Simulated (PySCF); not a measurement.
Cost against size for one kind of job: PySCF 2.14.0, density-fitted response routines, GIAO PBE0/pcSseg-1 NMR shielding, non-relativistic, gas phase; work: shieldings, charges and field gradients. Hardware: one thread, Arm Neoverse V1, no GPU, on a shared host. Other jobs ran on the host; a repeat could differ by tens of per cent or more.

```tsv
species (SMILES)	atoms	electrons	basis functions	SCF cycles	wall time
CCO	9	26	81	12	?
COCOC	13	42	125	12	9.7 s
CC(C)CF	14	42	130	12	11 s
CC(C)(C)F	14	42	130	12	11 s
N#C/C=N/[SiH2]C=O	11	58	146	15	18 s
C=C(F)C/C=C\F	13	54	149	14	15 s
[SiH3]Oc1ccccn1	15	66	178	14	25 s
CCC[C@H]([CH2][GeH3])[S][AlH2]	23	106	249	11	80 s
C#[C][Al@-]1([CH2]CC)[Cl+][Al@@H-]([Cl])[Cl+]1	19	116	250	14	72 s
```

**Question.** Estimate the withheld figures.

**Answer.** `CCO`: 4.2 s.

**Question.** With all rows, how does the wall time grow with the number of basis functions N?

**Answer.** A straight line through log(time) against log(N) has slope 2.7 between N = 81 and 250, and the rows scatter about it by a factor of about 1.2 (standard error of the fit). This is a fit to these rows, whose iteration counts differ, not the method's formal scaling.
